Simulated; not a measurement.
All-electron atom: neutral copernicium in [Rn] 5f14 6d10 7s2 (a chosen configuration; the ground configuration is not known).

Method: Dirac Kohn-Sham, PBEsol, spin-unpolarised, spherical densities, finite nucleus; Fermi nuclear charge, rms radius 6.07 fm (estimated from 0.836 A^(1/3) + 0.57 fm); computed with a radial shooting solver on a logarithmic mesh with Libxc functionals.

Energy parts (eV):
total: -1288331.35
kinetic: 1838076.44
electron-nucleus: -3567583.87
Hartree: 460019.43
exchange-correlation: -18843.35

Orbitals (lengths in bohr, moments of r in powers of bohr; <r^-3> diverges for s and p1/2):
orbital  occ.  eigenvalue (eV)  <r^-3>
1s1/2       2        -191276.6       -
2s1/2       2        -38851.22       -
2p1/2       2        -37894.04       -
2p3/2       4        -27059.22   74090
3s1/2       2        -10398.48       -
3p1/2       2        -9919.113       -
3p3/2       4        -7301.330   20140
3d3/2       4        -6537.670    3650
3d5/2       6        -6090.083    2428
4s1/2       2        -2961.467       -
4p1/2       2        -2724.916       -
4p3/2       4        -1979.716    5901
4d3/2       4        -1608.753    1047
4d5/2       6        -1488.345   670.6
4f5/2       6        -1001.356   182.5
4f7/2       8        -965.9534   165.2
5s1/2       2        -762.4840       -
5p1/2       2        -656.4063       -
5p3/2       4        -443.0824    1681
5d3/2       4        -287.8842   269.1
5d5/2       6        -257.6925   168.6
6s1/2       2        -134.5238       -
6p1/2       2         -96.4130       -
5f5/2       6         -75.0717   33.74
5f7/2       8         -68.7526   29.96
6p3/2       4         -52.5153   320.3
6d3/2       4         -10.1973   30.19
7s1/2       2          -9.3712       -
6d5/2       6          -7.0129   16.90

The highest occupied level is 6d5/2 at -7.013 eV. Summed over all electrons, <r^2> = 78.45 bohr^2, which gives a Langevin (diamagnetic) susceptibility term of -62.1 x 10^-6 cm^3/mol. The electron density at the nucleus is 3.493e+07 e/bohr^3.

The run behind this took 0.28 s (wall time) on one thread (processor not recorded).
